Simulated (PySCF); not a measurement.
# Dipole moment and polarisability of CF3C≡CCF3

Species: CF3C≡CCF3, C₄F₆.
Structure used (GFN2-xTB), in Å, numbered top down from 1:
```
atom  x, y, z in Å
F1     2.638    0.794   -0.686
C2     2.060   -0.106    0.113
F3     2.493    0.121    1.355
F4     2.502   -1.312   -0.252
C5     0.598   -0.028    0.033
C6    -0.596    0.031   -0.038
C7    -2.059    0.107   -0.117
F8    -2.635   -0.790    0.686
F9    -2.502    1.314    0.243
F10   -2.492   -0.127   -1.359
```

Level: wB97X-D/def2-SVPD (PySCF), static field, nuclei fixed, core orbitals frozen in the response. The polarisability tensor in these axes (au):

```
x   71.02 -1.43  1.61
y   -1.43 43.02 -0.08
z    1.61 -0.08 43.03
```

**Question.** Diagonalise the tensor; give its mean and Δα, where Δα² is half the sum of the squared differences of the eigenvalues.

**Answer.** Principal values 42.94, 42.94 and 71.19 au; mean 52.36 au = 7.76 Å³ = 8.63 × 10⁻⁴⁰ C²·m²/J; Δα = 28.25 au (54 % of the mean).

**Question.** What is the dipole moment?

**Answer.** 0.00 D; point group D3d allows none.

**Question.** Form Σ f/ω² (atomic units) for the 8 lowest TDDFT singlets, given as eV and f, and set it beside the mean polarisability, which is this sum over all singlets: 6.37, 0.0000; 6.64, 0.0002; 6.64, 0.0001; 9.52, 0.0763; 9.52, 0.0767; 9.98, 1.5167; 10.27, 0.0000; 10.27, 0.0000.

**Answer.** They add up to 12.53 au, 23.9 % of the 52.36 au; the largest single term is 11.27 au, from the state at 9.98 eV. Terms in order: 0.00, 0.00, 0.00, 0.62, 0.63, 11.27, 0.00, 0.00 au. Higher excitations give the rest. The strengths listed sum to 1.670.

**Question.** Refractivity n − 1 of an ideal gas of it at 350 K and 1 atm, from the electronic α?

**Answer.** N = p/kT = 2.0968 × 10¹⁹ cm⁻³, so n − 1 = 2π × N × 7.76 × 10⁻²⁴ cm³ = 1022 × 10⁻⁶ at long wavelengths.

**Question.** Give the eigenvalues of the traceless quadrupole moment Θ = ½Σq(3rr − r²1), origin at the centre of nuclear charge.

**Answer.** -3.69, 1.84, 1.85 D·Å. With no charge and no dipole, the values don't depend on the origin. The electronic extent ⟨r²⟩ about the same centre is 1873 bohr², a root-mean-square distance of 2.59 Å for the 78 electrons.

**Question.** Find the Langevin capture rate constant for H3+ (3.023 u) meeting this molecule (161.990 u), k = 2.342 × 10⁻⁹ cm³/s × √(α in Å³ / reduced mass in u).

**Answer.** The reduced mass is 2.97 u, so k = 3.79 × 10⁻⁹ cm³/s.

**Question.** Molar refractivity from α?

**Answer.** Lorentz–Lorenz: R = (4π/3)N_A α = 2.5225 cm³/(mol·Å³) × 7.76 Å³ = 19.6 cm³/mol, in the limit of long wavelengths.

Isolated species at its GFN2-xTB geometry, gas phase.

These values come from a run that also computed excited states. Hardware: an x86-64 server with one thread, no GPU, on a shared host. Cost: 30 s of wall time.
